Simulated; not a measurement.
Values are calculated unless marked as measured or tabulated.
Cl I, configuration [Ne] 3s2 3p5. Code: a radial shooting solver on a logarithmic mesh with Libxc functionals. Model: non-relativistic Kohn-Sham, r2SCAN, spin-polarised, spherical densities, point nucleus; open shells are filled with parallel spins first; meta-GGA in the generalised Kohn-Sham scheme.

Normalised radial functions P(r) = r R(r), r in bohr:

r,2p up,3s up
0.008897,0.0114,0.0921
0.01131,0.0181,0.1122
0.01449,0.0289,0.1358
0.01843,0.0452,0.1607
0.02361,0.0711,0.1870
0.03002,0.1090,0.2102
0.03846,0.1670,0.2274
0.04929,0.2512,0.2311
0.06266,0.3646,0.2138
0.0803,0.5208,0.1656
0.1021,0.7106,0.0831
0.1308,0.9391,-0.0395
0.1663,1.1704,-0.1829
0.2131,1.3789,-0.3267
0.2731,1.5026,-0.4186
0.3471,1.4911,-0.4071
0.4448,1.3218,-0.2554
0.5655,1.0310,0.0199
0.7247,0.6755,0.3769
0.9212,0.3689,0.6926
1.181,0.1590,0.8728
1.513,0.0510,0.8433
1.923,0.0119,0.6559
2.464,0.0017,0.4055
3.133,0.0002,0.2026
4.015,0.0000,0.0744
5.104,0.0000,0.0198
6.54,0.0000,0.0033

2p up: eigenvalue -194.73 eV, 0 radial nodes, <r> = 0.407 bohr, 90 % of the charge inside 0.674 bohr. 3s up: eigenvalue -22.033 eV, 2 radial nodes at r = 0.122, 0.557 bohr, <r> = 1.55 bohr, 90 % of the charge inside 2.35 bohr.

The calculation behind this took 0.11 s on one thread (processor not recorded).
